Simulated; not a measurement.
Reactions of GeH$_{9}$NSi$_{2}$ (`[SiH3][SiH2][NH][GeH3]`).

Program: an electronic-structure code. Geometries: PBE0-D4/def2-TZVP. ΔE: electronic, gas phase. CBS: MP2 limit from def2 TZ/QZ plus the TZ coupled-cluster correction, frozen cores. This one scheme is used for every species. Functionals use def2-TZVPP. For Br, Ge outer-core shells are correlated without core-valence functions, which leaves a few kJ/mol of doubt a bond. Scalar relativity is left out up to krypton. One conformer a species, not always the lowest.

```
                                                                                             reaction  B2PLYP (kJ/mol)  r2SCAN-D4 (kJ/mol)  CCSD(T)/CBS(def2) (kJ/mol)
                             `[SiH3][SiH2][NH][GeH3]` + `BNC=C` → `B[N]([GeH3])C=C` + `N[SiH2][SiH3]`               15                  15                          10
                                 `[SiH3][SiH2][NH][GeH3]` + `OBF` → `FBO[SiH2][SiH3]` + `[NH2][GeH3]`              -30                 -30                         -27
                           `[SiH3][SiH2][NH][GeH3]` + `CC(O)=S` → `CC(=S)[O][GeH3]` + `N[SiH2][SiH3]`               12                  12                          13
                          `[SiH3][SiH2][NH][GeH3]` + `N=C=CF` → `N=C=C(F)[SiH3]` + `[SiH3][NH][GeH3]`              -18                 -13                         -15
            `[SiH3][SiH2][NH][GeH3]` + `[NH2][AlH][OH]` → `[NH2][AlH][O][SiH2][SiH3]` + `[NH2][GeH3]`              -55                 -55                         -52
`[SiH3][SiH2][NH][GeH3]` + `[OH][GeH]([OH])[SiH3]` → `[OH][Ge]([OH])([SiH3])[GeH3]` + `N[SiH2][SiH3]`              -23                 -28                         -23
                                    `[SiH3][SiH2][NH][GeH3]` + HBr → `[SiH3][SiH2]Br` + `[NH2][GeH3]`              -41                 -44                         -41
                        `[SiH3][SiH2][NH][GeH3]` + `B[SiH2]O` → `O[SiH2][BH][GeH3]` + `N[SiH2][SiH3]`                9                  -1                           5
                           `[SiH3][SiH2][NH][GeH3]` + `C=C=CC` → `C=C=C[CH2][GeH3]` + `N[SiH2][SiH3]`               27                  24                          24
                                `[SiH3][SiH2][NH][GeH3]` + `C#CS` → `C#CS[SiH3]` + `[SiH3][NH][GeH3]`              -63                 -58                         -62
```

Largest T1 diagnostic: 0.017, for `CC(O)=S`.

Wall times of runs on species here (2 to 13 atoms): PBE0-D4/def2-TZVPP single point (24 runs), 0.5 to 17 s each on 2 to 4 threads, plus one NVIDIA H100 GPU for 3 of the runs; r2SCAN-D4/def2-TZVPP single point (24 runs), 1.1 to 20 s each on 2 to 4 threads, plus one NVIDIA H100 GPU for 3 of the runs; CCSD(T)/def2-TZVPP single point (24 runs), 0.89 s to 7.3 min each on 2 to 4 threads, plus one NVIDIA H100 GPU for 4 of the runs; PBE0-D4/def2-TZVP vibrational analysis (18 runs), 3.5 s to 4.2 min each on 2 to 4 threads. They ran on various AMD EPYC, Arm Neoverse and Intel Xeon processors (where recorded). Some hosts and some GPUs were shared, so the times are rough. The program was a development build.
